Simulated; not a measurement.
C3H8N, charge -1, singlet, at a GFN2-xTB geometry (a state made from the parent by changing its charge) (a gas-phase anion, which may not be bound at this level); MP2/STO-3G.

The input:
Input:
```yaml
crystal:
  periodic: [false, false, false]
  atoms:
    - {symbol: C, position_ang: [-1.06514247, 0.87482569, 0.43475673]}
    - {symbol: C, position_ang: [-0.05631395, -0.08634724, -0.35637564]}
    - {symbol: C, position_ang: [1.36727898, 0.35345142, 0.03385904]}
    - {symbol: N, position_ang: [-0.19281555, -1.43681428, -0.14850170]}
    - {symbol: H, position_ang: [-0.87820380, 1.93179625, 0.21920061]}
    - {symbol: H, position_ang: [-0.95925455, 0.70554949, 1.50642648]}
    - {symbol: H, position_ang: [-2.09123350, 0.63863292, 0.15005314]}
    - {symbol: H, position_ang: [-0.20006760, 0.30094421, -1.46976841]}
    - {symbol: H, position_ang: [1.52370475, 1.42090237, -0.14504011]}
    - {symbol: H, position_ang: [1.53379266, 0.13923126, 1.08826481]}
    - {symbol: H, position_ang: [2.09321071, -0.21361486, -0.54565673]}
    - {symbol: H, position_ang: [-1.14717516, -1.71732097, -0.43740874]}
basis:
  gaussian:
    orbitals: STO-3G
total_charge: -1
magnetization: {spin_polarized: false}
correlation: {method: mp2, electrons: outside_noble_gas}
accuracy: high
```

Problem. Predict the main parts of the log of this run.

Solution. 
```
Functional definition: HF
589 factors; integrals over basis functions are off by at most 3.1e-9 eV
mean field evaluation 1: about -4632.1213 eV, gradient 3.0e1 eV
mean field evaluation 2: about -4632.4046 eV, gradient 3.0e1 eV
mean field evaluation 4: about -4635.3576 eV, gradient 1.8e0 eV
mean field evaluation 8: about -4635.3717 eV, gradient 3.9e-2 eV
mean field -4635.37170724 eV, -170.3467682732 hartree, gradient 8.3e-9 eV, S^2 0.000000; 0 other end points of the search recorded, 0 dependent functions left out
4 core orbitals not correlated
reference -4635.37170724 eV, -170.3467682732 hartree; 13, 13 occupied and 11, 11 virtual orbitals, 589 factors
second order -5.28685378 eV of doubles, -0.00000000 eV of singles
Total energy: -4640.65856102 eV, -170.5410565662 hartree
```
